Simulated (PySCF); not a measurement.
BrClMg (SMILES [Cl][Mg][Br]), singlet, at a GFN2-xTB geometry (such geometries of metal compounds can be far from the true shape).

Input for PySCF:
```python
from pyscf import gto, scf, dft, tdscf

mol = gto.Mole()
mol.atom = '''
    Mg    0.87260335   -0.22174125   -0.22296480
    Cl    1.72932918    0.91078313   -1.81650662
    Br   -1.13913817   -0.36635481    0.95874829
'''
mol.basis = '6-31g'
mol.verbose = 4
mol.build()

mf = dft.RKS(mol)
mf.xc = 'pbe0'
mf.kernel()
td = mf.TDA()
td.nstates = 5
td.kernel()
td.analyze()
```

Question: Estimate the nuclear repulsion energy that PBE0/6-31G, TDA (PySCF) returns for this input.

Answer: 220.7876 Eh

Question: Give the HOMO energy at the level PBE0/6-31G, TDA.

Answer: -8.41 eV
